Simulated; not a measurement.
Reactions of C2H7GaS, SMILES `[CH3][GaH][CH2]S`.

Calculated with an electronic-structure code (gas phase, PBE0-D4/def2-TZVP geometries, no zero-point term in ΔE). CCSD(T)/CBS adds triple-zeta CCSD(T) − MP2 to the extrapolated MP2 energy (def2 sets, frozen cores). This one scheme is used for every species, atoms too. Functionals use def2-TZVPP. No spin–orbit coupling; open shells (•) take unrestricted orbitals. Spin–orbit coupling would lower the free atoms: a little for C, S; clearly for Ga. Bonds to Ga are less sure, by a few kJ/mol each and by 10 to 20 or more in all where they break to atoms, as the def2 sets lack core-valence functions. Scalar relativity is left out up to krypton. Each species was taken in one conformer, which may not be the lowest. Close contacts that the SMILES don't draw, and that count in the energies: S···Ga 2.67 Å in `[CH3][GaH][CH2]S`; Ga···S 2.62 Å in `S[CH2][GaH2]`; S···Ga 2.77 Å in `[F][GaH][CH2]S`.

```csv
reaction,r2SCAN-D4 (kcal/mol),PBE0-D4 (kcal/mol)
`[CH3][GaH][CH2]S` + `COCF` → `[CH3][GaH][O]CF` + `CCS`,-28.7,-28.1
`[CH3][GaH][CH2]S` + `OC=S` → `S=COCS` + `[CH3][GaH2]`,17.8,17.7
`[CH3][GaH][CH2]S` + H–F → `[CH3][GaH][F]` + CH₃SH,-26.4,-24.4
`[CH3][GaH][CH2]S` + `N=C[SiH3]` → `[CH3][GaH]/[N]=C\[SiH3]` + CH₃SH,-9.0,-8.3
`[CH3][GaH][CH2]S` + H₂ → `S[CH2][GaH2]` + CH₄,-8.7,-9.0
`[CH3][GaH][CH2]S` → 2 C• + Ga• + 7 H• + S•,866.7,863.7
`[CH3][GaH][CH2]S` + H–F → `[F][GaH][CH2]S` + CH₄,-28.2,-25.4
`[CH3][GaH][CH2]S` + `BO` → `[BH2][GaH][CH3]` + `OCS`,60.3,58.8
`[CH3][GaH][CH2]S` + HCl → `[CH3][GaH][Cl]` + CH₃SH,-32.9,-32.8
`[CH3][GaH][CH2]S` → `[CH2]` (triplet) + `[CH3][GaH][SH]`,70.0,74.7
```

Question: Give the CCSD(T)/CBS values in the same order. (Estimate.)

Answer: Computed: -29.1, 19.1, -23.5, -7.7, -7.6, 865.3, -24.5, 60.6, -31.7, 76.0 kcal/mol.

Largest T1 diagnostic: 0.018, for `OC=S`.

Wall-clock times of runs on species here (2 to 13 atoms): PBE0-D4/def2-TZVPP single point (23 runs), 0.05 to 3.9 s each on 2 to 4 threads, plus one NVIDIA H100 GPU for one of the runs; PBE0-D4/def2-TZVP vibrational analysis (20 runs), 0.15 s to 2.6 min each on 2 to 4 threads. They ran on various AMD EPYC, Arm Neoverse and Intel Xeon processors (where recorded). Some hosts and some GPUs were shared, so the times are rough. The program was a development build.
